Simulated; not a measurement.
Species: Th2+. Configuration: [Rn] 6d1 7p1 (not the ground configuration). All-electron calculation, Dirac Kohn-Sham, PBEsol, spin-unpolarised, spherical densities, finite nucleus; open shells fill j = l - 1/2 first; Fermi nuclear charge, rms radius 5.7848 fm. Program: a radial shooting solver on a logarithmic mesh with Libxc functionals.

Normalised radial functions P(r) = r R(r) (large component), r in bohr:

```
   r/bohr * 6p3/2, o 6d3/2, + 7p3/2 (the largest magnitude, 0.866, reaches the edge; | marks zero, & curves that meet)
0.0007664                             &
 0.001055                             &
 0.001465                             &
 0.002018                             &
 0.002779                             &
 0.003827                             &
  0.00527                             &*
 0.007315                             &*
  0.01007                             o+*
  0.01387                             o+ *
  0.01911                             |o+ *
  0.02631                             |o+  *
  0.03623                             | &  *
   0.0503                             |+ &
  0.06927                            *+   o
  0.09539                       *   + |    o
   0.1314                       *  +  | o
   0.1809                           o &
   0.2511                       o     |   +    *
   0.3458                        o    |  +   *
   0.4763                       *  +  |  o
   0.6559               *       +     |         o
   0.9032                          * +|      o
    1.254                       o     |       +         *
    1.727           o                 |       +                  *
    2.378       o                   + |                   *
    3.275             o +             |       *
     4.51            +        o       | *
     6.26                   +       o *
    8.621                          +  &
    11.87                             &
```

6p3/2: eigenvalue -36.219 eV, 4 radial nodes at r = 0.0640, 0.180, 0.416, 0.953 bohr, <r> = 1.91 bohr, 90 % of the charge inside 2.73 bohr. 6d3/2: eigenvalue -16.917 eV, 3 radial nodes at r = 0.157, 0.423, 1.10 bohr, <r> = 2.64 bohr, 90 % of the charge inside 3.90 bohr. 7p3/2 (empty): eigenvalue -10.942 eV, 5 radial nodes at r = 0.0640, 0.180, 0.413, 0.927, 2.26 bohr, <r> = 4.48 bohr, 90 % of the charge inside 6.32 bohr.

Cost: the run behind this took 0.23 s (wall time) on one thread (processor not recorded).
